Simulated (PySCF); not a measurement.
## How methods differ on the ionisation energy of Fr⁷⁵⁺

Fr⁷⁵⁺ [Ne] 3s2 (1S) → Fr⁷⁶⁺ [Ne] 3s1 (2S), as a difference of total energies. Computed with PySCF 2.14 in an uncontracted even-tempered set (16 s from 26 bohr⁻², ratio 2.5; 12 p from 34 bohr⁻², ratio 2.5; 4 d from 120 bohr⁻², ratio 2.7; 4 f from 180 bohr⁻², ratio 2.7), with scalar relativity by spin-free X2C-1e. Correlated levels: outer shells: 1s2 frozen; virtual orbitals above 40 to 60 times the deepest correlated orbital energy dropped. The calculations carry no spin-orbit coupling.

| method | ionisation energy (eV) |
| --- | --- |
| UHF | 10429.3 |
| LDA | 10434.8 |
| PBE | 10441.4 |
| PBE0 | 10438.7 |
| r2SCAN | 10428.7 |
| r2SCAN0 | 10429.2 |
| TPSS | 10437.2 |
| MP2 (outer shells) | 10432.4 |
| SCS-MP2 (outer shells) | 10432.8 |

Task: How much does correlation contribute at MP2 (outer shells)?

Result: 10432.4 − (10429.3) = 3.1 eV, measured against UHF.

Breit and QED terms and the two-electron picture change are absent.

For comparison: 10420 ± 100 eV (theoretical estimate listed by NIST; NIST Atomic Spectra Database, ionization energies).
